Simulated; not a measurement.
CH6AlBO can be A, `OC[BH][AlH2]`, or B, `OB[CH2][AlH2]`.

Gas-phase electronic energies from the program, PBE0-D4/def2-TZVP geometries. CBS: MP2 limit from def2 TZ/QZ plus the TZ coupled-cluster correction, frozen cores. Functionals use def2-TZVPP. B3LYP here is the variant with VWN-RPA as its local correlation; programs differ in this. Each species was taken in one conformer, which may not be the lowest.

A:

```xyz
10

O    -1.050    2.032    0.499
C    -0.058    1.031    0.379
B    -0.556   -0.295   -0.257
Al    0.652   -2.011   -0.599
H    -0.658    2.812    0.899
H     0.804    1.383   -0.220
H     0.385    0.777    1.361
H    -1.716   -0.341   -0.575
H     1.416   -2.224   -1.982
H     0.782   -3.164    0.495
```

B:

Z-matrix (Å, degrees):
```
C
B 1 1.538
Al 1 1.960 2 109.3
H 1 1.096 2 111.3 3 -115.4
H 1 1.094 2 113.3 3 118.7
O 2 1.366 1 119.2 3 -89.5
H 2 1.206 1 122.1 3 87.3
H 3 1.588 1 120.1 2 -67.9
H 3 1.587 1 120.1 2 113.0
H 6 0.959 2 112.9 1 178.5
```

Question: Which is lower in electronic energy at CCSD(T)/CBS, and by how much? (Estimate.)

Answer: Computed: B, by 72.4 kcal/mol.

Question: Give E(B) − E(A) in kcal/mol with ωB97M-V, B3LYP, B3LYP-D4, CCSD(T)/def2-SVP, PBE0-D4, LDA (SPW92), CCSD(T)/def2-TZVPP. (Estimate.)

Answer: the program gave: ωB97M-V -73.1, B3LYP -71.0, B3LYP-D4 -71.4, CCSD(T)/def2-SVP -75.0, PBE0-D4 -70.6, LDA (SPW92) -71.8, CCSD(T)/def2-TZVPP -72.5. None reverses the order clearly.

Question: Does the order hold for the free energy at 298.15 K (harmonic terms from PBE0-D4)? (Estimate.)

Answer: Computed: Yes: G(B) − G(A) = -71.3 kcal/mol, for one conformer each.

Largest T1 diagnostic: 0.012.

At CCSD(T), def2-SVP lies −2.5 kcal/mol from the extrapolated value and def2-TZVPP −0.1 kcal/mol. From PBE to PBE0 (25 % exact exchange), in def2-TZVPP and without D4, E(B) − E(A) moves by −1.1 kcal/mol.

Wall-clock times of runs on species here (10 atoms): PBE0-D4/def2-TZVPP single point (2 runs), 3.3 to 3.6 s each; CCSD(T)/def2-SVP single point (2 runs), 3.4 to 3.7 s each; B97M-V/def2-TZVPP single point (2 runs), 12 to 13 s each; wB97M-V/def2-TZVPP single point (2 runs), 14 to 15 s each; PBE0-D4/def2-TZVP relaxation (2 runs), 91 s to 1.7 min each; PBE0-D4/def2-TZVP vibrational analysis (2 runs), 2.5 to 2.6 min each. They ran on 2 threads of Arm Neoverse V1 or Arm Neoverse V2. The hosts were shared, and the program was a development build.
